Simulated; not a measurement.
Exchange energies: the exact (Fock) value of the Kohn-Sham orbitals and density-functional approximations, in hartree. Species: Te+ [Kr] 4d10 5s2 5p3; Ag32+ [Ne] 3s2 3p3; Fr [Rn] 7s1; Cs+ [Xe]. Calculated with a radial shooting solver on a logarithmic mesh with Libxc functionals: non-relativistic Kohn-Sham, LDA (Slater exchange, Perdew-Wang correlation), spin-polarised, spherical densities, point nucleus. Every spin shell is full or empty, so the densities are truly spherical. Functionals are evaluated on that one density, not self-consistently.

| functional | Te+ | Ag32+ | Fr | Cs+ |
|---|---|---|---|---|
| exact | -168.500 | -89.9388 | -394.238 | -183.871 |
| LDA | -160.45 | -83.624 | -379.66 | -175.26 |
| B88 | -168.53 | -90.017 | -394.34 | -183.90 |
| RPBE | -168.09 | -89.927 | -393.19 | -183.40 |
| PW91 | -168.48 | -89.895 | -394.27 | -183.84 |
| OPTX | -170.64 | -90.360 | -401.90 | -186.28 |
| WC | -167.07 | -88.757 | -391.74 | -182.34 |
| AM05 | -160.98 | -84.378 | -380.37 | -175.82 |
| SOGGA | -164.71 | -87.127 | -387.22 | -179.80 |
| B86b | -168.48 | -90.029 | -394.07 | -183.83 |
| G96 | -169.09 | -90.209 | -395.94 | -184.52 |
| APBE | -169.00 | -90.424 | -395.00 | -184.38 |
| Tao-Mo | -167.12 | -89.585 | -390.82 | -182.34 |

Timing: 4 timed runs behind this needed 0.12 to 0.33 s of wall time each, on one thread (processor not recorded).
